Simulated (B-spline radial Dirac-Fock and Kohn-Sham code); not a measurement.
**Core and valence levels of Rf⁶⁸⁺**

System: rutherfordium as Rf⁶⁸⁺, [Ar] 3d10 4s2 4p6 (predicted ground configuration); nuclear rms radius 5.9532 fm (A = 267).

Input of the calculation (task.json; shells as n, l, electrons):

```json
{"items": [{
  "Z": 104,
  "q": 68,
  "cfg": [[1, 0, 2], [2, 0, 2], [2, 1, 6], [3, 0, 2], [3, 1, 6], [3, 2, 10], [4, 0, 2], [4, 1, 6]],
  "A": 267,
  "rrms": 5.9532,
  "do": ["binding"]
}]}
```

Command: `python xray_run.py task.json out`

The computed values come from an atomic code on a B-spline grid: Dirac-Fock ΔSCF + Breit + QED. No correlation. Energies are counted from the vacuum level.

All terms are in eV, carry their sign (relaxation lowers the binding energy) and add up to the binding energy; ⟨r⟩ is the mean radius of the orbital in the initial state.

```tsv
subshell	−ε (Koopmans)	relaxation	Breit	self-energy	vacuum polarisation	binding energy	⟨r⟩ (bohr)
K	162453.5	-72.94	-749.59	-575.01	175.10	161231.0	0.011
L1	35582.4	-27.56	-101.81	-103.48	31.18	35380.8	0.046
L2	34599.0	-33.92	-166.31	-16.70	5.83	34387.9	0.037
L3	27386.0	-25.60	-79.48	-9.70	-0.84	27270.3	0.049
M1	12450.6	-6.26	-23.36	-25.02	7.68	12403.6	0.120
M2	12011.5	-7.44	-37.49	-4.80	1.61	11963.4	0.111
M3	10221.6	-5.30	-17.44	-2.94	-0.27	10195.6	0.131
M4	9568.8	-7.35	-16.17	1.28	-0.31	9546.3	0.112
M5	9234.4	-6.53	-11.07	0.49	-0.28	9217.0	0.118
N1	5957.8	-0.82	-7.96	-8.40	2.59	5943.2	0.240
N2	5744.3	-1.00	-12.34	-1.59	0.56	5729.9	0.235
N3	5132.3	-0.70	-5.71	-1.03	-0.10	5124.8	0.264
```

For the deepest level, K (1s), the Breit terms make up -0.465 % of the binding energy, QED -0.248 % and orbital relaxation -0.045 %.

Going to the tabulated ground configuration of the next ion removes an electron from N3 (4p3/2), computed at 5124.8 eV. NIST lists 5130 ± 50 eV as the ionisation energy of this species (theoretical), +5.21 eV from the computed value, within the stated uncertainty.
